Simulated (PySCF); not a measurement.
# Does the structure fit the spectrum?

A compound C$_{8}$H$_{11}$N gives the data below (simulated from a calculation) and was assigned the structure `CNCc1ccccc1`.

¹³C{¹H} NMR (computed): δ 150.6 (C), 141.3 (C), 135.2 (CH, 2C), 132.6 (CH, 2C), 54.2 (CH2), 23.9 (CH3).

¹H NMR (500 MHz, computed): δ 7.47 (m, 2H), 7.39 (m, 2H), 3.76 (s, 2H), 2.48 (s, 3H), 0.64 (br s, 2H).

PySCF calculation with geometry from GFN2-xTB and shieldings: GIAO PBE0/pcSseg-1; averaged over atoms made equivalent by symmetry, fast rotation or ring inversion, isolated molecule, single conformer, no relativistic terms.

References, each an isolated molecule treated in the same way: ¹H (σref 31.72), ¹³C (σref 186.93) against TMS.

Q: Compare with the shifts computed for the proposed structure, pairing carbons in order of shift.

A: Atoms are numbered as in `[CH3:1][NH:2][CH2:3][c:4]1[cH:5][cH:6][cH:7][cH:8][cH:9]1`. Each H is labelled by its parent atom.

```csv
atom,computed for proposal,given list,difference
C4,147.0,150.6,-3.6
C5,135.4,141.3,-5.9
C9,135.4,135.2,+0.2
C6,133.6,135.2,-1.6
C8,133.6,132.6,+1.0
C7,132.7,132.6,+0.1
C3,63.1,54.2,+8.9
C1,40.7,23.9,+16.8
```

The rms difference is 7.2 ppm and the largest +16.8 ppm at C1 (methyl carbon bonded to N). The carbon types in order of shift don't match either: C, CH, CH, CH, CH, CH, CH2, CH3 for the proposal against C, C, CH, CH, CH, CH, CH2, CH3 in the data. The proposal doesn't fit.

Q: Which isomer fits?

A: SMILES NCC1=CC=C(C)C=C1.

Carbon types of the structure: 2 × C, 4 × CH, 1 × CH2, 1 × CH3, leaving 2 H on heteroatoms. δC 150.6, 141.3: substituted aromatic carbon. δC 135.2, 132.6: aromatic CH; the aromatic region. δH 3.76: hydrogen on an sp3 CH2 bonded to N, on an aromatic ring; its carbon carries N, an electronegative neighbour. δH 2.48: hydrogen on a methyl carbon on an aromatic ring; benzylic-type position, deshielded by the ring.

Other isomers checked: CNc1ccccc1C (rms 12.1 ppm); C/C=C\C=C\C#CCN (rms 20.0 ppm).

The shifts were computed for this structure.

OH/NH shifts are gas-phase values; hydrogen bonding in solution moves them, usually downfield. Shifts are as computed. Against solution values, carbons near 30 ppm lie about +3 ppm off and those near 130 ppm about +5 ppm. Of 1211 compounds with measured shifts, 218 miss one by over three times the rms of a fit or turn the order of signals round; such compounds aren't used in these exercises. No couplings were computed; multiplicities are counted from neighbouring protons, with m where these are inequivalent, close in shift, in a saturated or five-membered ring or joined by F or P, and br s for small geminal =CH2 splittings.

Time and hardware: 4 timed runs behind this (PBE0/pcSseg-1 NMR shielding; inputs of 20 atoms) took 34 to 70 s of wall time each, on one thread of Arm Neoverse V1 (where recorded). Some hosts were shared with other jobs.
